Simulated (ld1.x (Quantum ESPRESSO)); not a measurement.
## europium (Eu): TM pseudisation with PW91, scalar-relativistic reference atom.

ld1.x (Quantum ESPRESSO) 7.5 was run on this input:

```
&input
   title='Eu', zed=63., rel=1, dft='PW91', iswitch=3,
   config='[Xe] 4f6 5d1 6s2 6p0',
   nld=4, rlderiv=2.45, eminld=-6.0, emaxld=5.0, deld=0.02
 /
 &inputp
   pseudotype=2, tm=.true., lloc=0,
   nlcc=.true., new_core_ps=.true., rcore=0.50,
   file_pseudopw='Eu.UPF', file_wfcaegen='ae.wfc', file_wfcncgen='nc.wfc', file_beta='beta', file_chi='chi'
 /
4
5P  2  1   6.00   0.00  1.60  1.60  0.0
5D  3  2   1.00   0.00  2.25  2.25  0.0
4F  4  3   6.00   0.00  1.10  1.10  0.0
5S  1  0   2.00   0.00  1.50  1.50  0.0
 &test
   configts(1)='4f6 5s2 5p6 5d1 6s2 6p0'
 /
```

Command:

```bash
ld1.x < Eu.in > Eu.out
```

The program printed (shortened: banner, matrices, multipoles, cross overlaps and the repeated all-electron block are left out):

```
Program LD1 v.7.5
     --------------------------- All-electron run ----------------------------

     Eu
     scalar relativistic calculation

     atomic number is 63.00
     dft =PW91   lsd =0 sic =0 latt =0  beta=0.20 tr2=1.0E-14
     Exchange-correlation= PW91
                           (   1   4   2   2   0   0   0)
     mesh =1261 r(mesh) = 100.16965 a.u. xmin = -7.00 dx = 0.01250
     1 Ry =  13.60569312 eV, c = 137.03599908

     n l     nl                  e(Ry)          e(Ha)          e(eV)
     1 0     1S 1( 2.00)     -3556.0431     -1778.0215    -48382.4309
     2 0     2S 1( 2.00)      -584.3727      -292.1864     -7950.7960
     2 1     2P 1( 6.00)      -520.7009      -260.3505     -7084.4969
     3 0     3S 1( 2.00)      -129.0387       -64.5194     -1755.6616
     3 1     3P 1( 6.00)      -109.2273       -54.6137     -1486.1132
     4 0     4S 1( 2.00)       -26.0305       -13.0152      -354.1624
     4 1     4P 1( 6.00)       -19.5032        -9.7516      -265.3541
     3 2     3D 1(10.00)       -82.7397       -41.3699     -1125.7314
     5 0     5S 1( 2.00)        -3.5480        -1.7740       -48.2726
     5 1     5P 1( 6.00)        -1.9604        -0.9802       -26.6721
     4 2     4D 1(10.00)       -10.4086        -5.2043      -141.6162
     4 3     4F 1( 6.00)        -0.6189        -0.3094        -8.4204
     5 2     5D 1( 1.00)        -0.1971        -0.0986        -2.6822
     6 0     6S 1( 2.00)        -0.3013        -0.1507        -4.0997
     6 1     6P 1( 0.00)        -0.1005        -0.0502        -1.3672

     final scf error:  7.8E-15 reached in  32 iterations

     Etot =  -21690.440225 Ry,  -10845.220113 Ha, -295113.473411 eV

     Ekin =   23239.710339 Ry,   11619.855169 Ha,  316192.367135 eV
     Encl =  -52840.846086 Ry,  -26420.423043 Ha, -718936.336201 eV
     Eh   =    8396.569834 Ry,    4198.284917 Ha,  114241.152449 eV
     Exc  =    -485.874313 Ry,    -242.937156 Ha,   -6610.656794 eV

     normalization and overlap integrals

     s(1S/1S) =  1.000000  <r> =   0.0223  <r2> =    0.0007  r(max) =   0.0142
     s(2S/2S) =  1.000000  <r> =   0.0951  <r2> =    0.0107  r(max) =   0.0806
     s(2P/2P) =  1.000000  <r> =   0.0839  <r2> =    0.0086  r(max) =   0.0652
     s(3S/3S) =  1.000000  <r> =   0.2496  <r2> =    0.0712  r(max) =   0.2275
     s(3P/3P) =  1.000000  <r> =   0.2480  <r2> =    0.0713  r(max) =   0.2247
     s(4S/4S) =  1.000000  <r> =   0.5653  <r2> =    0.3605  r(max) =   0.5256
     s(4P/4P) =  1.000000  <r> =   0.5982  <r2> =    0.4069  r(max) =   0.5526
     s(3D/3D) =  1.000000  <r> =   0.2260  <r2> =    0.0600  r(max) =   0.1839
     s(5S/5S) =  1.000000  <r> =   1.3588  <r2> =    2.0766  r(max) =   1.2145
     s(5P/5P) =  1.000000  <r> =   1.5890  <r2> =    2.8694  r(max) =   1.3763
     s(4D/4D) =  1.000000  <r> =   0.6512  <r2> =    0.4919  r(max) =   0.5737
     s(4F/4F) =  1.000000  <r> =   0.8936  <r2> =    1.0531  r(max) =   0.5882
     s(5D/5D) =  1.000000  <r> =   2.8483  <r2> =   10.0310  r(max) =   1.9776
     s(6S/6S) =  1.000000  <r> =   4.0352  <r2> =   18.5221  r(max) =   3.4276
     s(6P/6P) =  1.000000  <r> =   5.7204  <r2> =   37.7411  r(max) =   4.6268

     ------------------------ End of All-electron run ------------------------

     --------------------- Generating NC pseudopotential ---------------------

      Generating local pot.: lloc=0, matching radius rcloc =   1.5000

      Computing core charge for nlcc:

       r > 0.50 : true rho core
      Core charge pseudized with two Bessel functions
      Integrated core pseudo-charge :  23.01

      Wfc   5P  rcut= 1.619  Using Troullier-Martins method

      Wfc   5D  rcut= 2.241  Using Troullier-Martins method

      Wfc   4F  rcut= 1.113  Using Troullier-Martins method

     ------------------- End of pseudopotential generation -------------------

     Computing logarithmic derivative in   2.46116

       Warning: n=3, l=1 expected 1 nodes, found 0
       Setting wfc to zero for this iteration
       (This warning will only be printed once per wavefunction)

     Computing logarithmic derivative in   2.46116
     Computing the partial wave expansion
       no projector for channel:   0
     R is outside the sphere for l=    1 j= 0.00
     R is outside the sphere for l=    2 j= 0.00
     R is outside the sphere for l=    3 j= 0.00

     ---------------------- Testing the pseudopotential ----------------------

     Eu
     scalar relativistic calculation

     atomic number is 63.00   valence charge is 17.00
     dft =PW91   lsd =0 sic =0 latt =0  beta=0.20 tr2=1.0E-14
     mesh =1261 r(mesh) = 100.16965 xmin = -7.00 dx = 0.01250

     n l     nl             e AE (Ry)        e PS (Ry)    De AE-PS (Ry)
     4 3     4F   1( 6.00)       -0.61889       -0.61885       -0.00004
     1 0     5S   1( 2.00)       -3.54797       -3.54800        0.00003
     2 1     5P   1( 6.00)       -1.96037       -1.96038        0.00002
     3 2     5D   1( 1.00)       -0.19714       -0.19714       -0.00000
     2 0     6S   1( 2.00)       -0.30132       -0.30631        0.00499
     3 1     6P   1( 0.00)       -0.10049       -0.10049        0.00000

     eps = 8.9E-15  iter = 18

     Etot =  -21690.440225 Ry,  -10845.220113 Ha, -295113.473411 eV
     Etotps =  -255.735634 Ry,    -127.867817 Ha,   -3479.460550 eV

     Ekin =     203.717566 Ry,     101.858783 Ha,    2771.718691 eV
     Encl =    -355.263786 Ry,    -177.631893 Ha,   -4833.610047 eV
     Ehrt =     169.642947 Ry,      84.821474 Ha,    2308.109881 eV
     Ecxc =     -97.025211 Ry,     -48.512606 Ha,   -1320.095251 eV
     (Ecc =     -66.245464 Ry,     -33.122732 Ha,    -901.315459 eV)
     Epseu=    -176.807150 Ry,     -88.403575 Ha,   -2405.583825 eV

     ---------------------- End of pseudopotential test ----------------------
```

ld1.x takes every shell without a wave as core, so the model core holds the 6s electrons as well and exchange and correlation see them twice. This cancels in the reference configuration, but the file is broken for other ones, and its errors say nothing about a proper core correction.

Generation and configuration tests took about 2 s on one core of a shared server CPU.
